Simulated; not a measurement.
Basis sets compared for diborane mono OMe (CH₈B₂O). The state is a singlet with charge 0. Geometry r2SCAN-D4/def2-SVP. The program on 4 threads of Intel Xeon Platinum 8559C on a shared host; times are rough, and most runs start from earlier orbitals.

```xyz
12

B    -0.469    0.545   -0.785
O    -1.299   -0.339   -0.169
C    -0.878   -1.161    0.898
H    -0.911    1.209   -1.688
H     0.212    1.393    0.102
B     1.265    0.786   -0.331
H     1.756    0.149    0.565
H     1.892    1.600   -0.957
H     0.749   -0.018   -1.197
H    -0.044   -1.819    0.595
H    -0.544   -0.560    1.762
H    -1.729   -1.785    1.206
```

Binding counts from free atoms (B doublet, O triplet, C triplet, H doublet) in the same basis, without a counterpoise term.

| level | functions | energy (Eh) | HOMO (eV) | LUMO (eV) | binding per atom (eV) | wall time |
| --- | --- | --- | --- | --- | --- | --- |
| HF/STO-3G | 28 | -164.6245 | -10.22 | 7.72 | 3.61 | 0.1 s |
| HF/6-31G | 52 | -166.6527 | -12.42 | 3.92 | 2.65 | 0.2 s |
| HF/def2-TZVP | 172 | -166.8150 | -12.52 | 3.10 | 2.82 | 0.55 s |
| PBE-D4/def2-SVP | 96 | -167.4940 | -7.26 | -0.95 | 3.80 | 0.6 s |
| PBE-D4/def2-TZVP (with forces) | 172 | -167.6852 | -7.35 | -1.09 | 3.77 | 1.1 s |
| r2SCAN-D4/def2-TZVP | 172 | -167.8141 | -7.64 | -0.75 | 3.74 | 1.4 s |
| PBE0-D4/def2-SVP | 96 | -167.5234 | -8.75 | 0.02 | 3.76 | 0.65 s |
| PBE0-D4/def2-TZVP | 172 | -167.7104 | -8.80 | -0.11 | 3.72 | 1.1 s |

(1) Estimate the rows for PBE-D4/def2-TZVPD, r2SCAN-D4/def2-TZVPD, PBE0-D4/def2-TZVPD.

Results:

(1) 
| level | functions | energy (Eh) | HOMO (eV) | LUMO (eV) | binding per atom (eV) | wall time |
| --- | --- | --- | --- | --- | --- | --- |
| PBE-D4/def2-TZVPD | 223 | -167.6860 | -7.37 | -1.12 | 3.77 | 1.4 s |
| r2SCAN-D4/def2-TZVPD | 223 | -167.8147 | -7.65 | -0.77 | 3.74 | 2.3 s |
| PBE0-D4/def2-TZVPD | 223 | -167.7110 | -8.81 | -0.14 | 3.72 | 1.8 s |
